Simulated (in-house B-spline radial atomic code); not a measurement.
# Md IV (Md3+): [Rn] 5f12

All numbers are computed (Dirac-Kohn-Sham B3LYP, spherical fractional occupations, exact exchange averaged over the configuration; Fermi nucleus of rms radius 5.89206 fm) with an all-electron radial atomic-structure program (B-spline basis), not measured.

Z_r = [3n² - l(l+1)]/(2<r>); Z_e = n√(-2ε); the last column is Slater's effective charge. Values are occupation-weighted means over j. An effective charge above Z reflects the relativistic contraction of the inner shells.

```csv
shell,electrons,ε (eV),<r> (bohr),Z_r,Z_e,Slater
1s,2,-145980,0.01181,126.97,103.58,100.70
2s,2,-28349,0.04865,123.32,91.29,96.85
2p,6,-23355,0.04647,107.60,82.86,96.85
3s,2,-7402.3,0.1273,106.01,69.98,89.75
3p,6,-6016.6,0.1326,94.29,63.09,89.75
3d,10,-4714.2,0.1231,85.29,55.84,79.85
4s,2,-2014.7,0.2745,87.42,48.67,73.25
4p,6,-1554.8,0.2972,77.40,42.76,73.25
4d,10,-1073.3,0.3102,67.70,35.53,61.85
4f,14,-629.65,0.3,60.01,27.21,50.45
5s,2,-491.25,0.5573,67.28,30.04,43.35
5p,6,-340.44,0.6273,58.18,25.01,43.35
5d,10,-176.77,0.7304,47.24,18.02,29.85
6s,2,-93.895,1.222,44.19,15.76,13.05
6p,6,-57.255,1.516,34.96,12.31,13.05
5f,12,-37.345,1.035,30.42,8.28,19.15
```

The least bound orbital is 5f7/2 at -36.36 eV, while the most diffuse is 6p3/2 (<r> = 1.601 bohr against 1.049 bohr): energy order and size order differ.

Spin-orbit splittings of the orbital energies (j = l + 1/2 above j = l - 1/2 when positive): 2p 6160 eV, 3p 1456 eV, 3d 277.2 eV, 4p 398 eV, 4d 70.33 eV, 4f 19.61 eV, 5p 104 eV, 5d 15.45 eV, 6p 17.04 eV, 5f 2.301 eV.

For the 1s electron the small component carries 15.9 % of the norm, the zero-frequency Breit interaction raises the level by 713.4 eV, self-energy by 518.7 eV, and vacuum polarisation lowers it by 150.1 eV.

The density falls to 0.001 bohr⁻³ at 3.297 bohr; Σ<r²> = 47.622 bohr² gives, by the non-relativistic formula and without the paramagnetism of open shells, a Langevin diamagnetic susceptibility of -37.72×10⁻⁶ cm³/mol.

Timing: the calculation behind this took 5.7 s (wall time) on one thread (processor not recorded).
